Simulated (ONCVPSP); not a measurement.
Pa (Z = 91), ONCV: configuration errors across variants

```
Element                 : Pa
Generator               : ONCVPSP 4.0.1
Type                    : optimised norm-conserving Vanderbilt (ONCV)
Functional              : PBEsol
Relativity              : scalar-relativistic
Frozen core             : [Xe] 4f14 5d10 6s2
Valence charge          : 11
Reference configuration : 5f2 6p6 6d1 7s1.75 (charge +0.25)
Partial waves           : 7s: rc 3.20 bohr, ncon 4, nbas 7, qcut 1.8 1/bohr, 3 projectors, debl 3.8 Ha; 6p: rc 2.60 bohr, ncon 4, nbas 8, qcut 6.1 1/bohr, 3 projectors, debl 1.6 Ha; 6d: rc 3.10 bohr, ncon 5, nbas 8, qcut 2.9 1/bohr, 1 projector; 5f: rc 1.95 bohr, ncon 4, nbas 9, qcut 7.1 1/bohr, 2 projectors, debl 0.8 Ha
Local potential         : polynomial inside 1.25 bohr (lpopt 5, dvloc0 0 Ha)
Core correction         : Teter function, fcfact 2, rcfact 1.6
```

All-electron excitation energies from the reference (eV): (1) 5f2 6p6 6d1 7s2 -1.195; (2) 5f2 6p6 6d1 7s1 5.433; (3) 5f2 6p6 6d1 7s0 17.245.

1 further variants failed, have other tests or another functional or relativity, and are left out.

A true bound ghost makes a file unfit for plane-wave use even where its test errors are small: the radial tests pick states by their node count and pass the ghost by.

Errors AE − PS in meV (a dash: test not solved or not reliable):

```csv
change,(1),(2),(3),bound ghosts,GHOST(+) flags above zero
base,+0.5,-4.6,-22,s,"s, p, d"
d: rc 4.3,+0.5,-4.9,-27,s,"s, p, d"
"core correction Teter function, fcfact 3.3, rcfact 1.6",+0.5,-4.8,-26,s,"s, p, d"
f: nproj 3,+0.5,-4.6,-22,s,"s, p, d"
```

Task: Give the same row for: local potential polynomial inside 1.55 bohr (lpopt 1, dvloc0 6 Ha).

Result: +0.5, -5.0, -26; bound ghosts: none; GHOST(+) flags above zero: s.

Timing: 4 timed runs behind this took 6 to 6.7 s of wall time each, on one thread (processor not recorded).
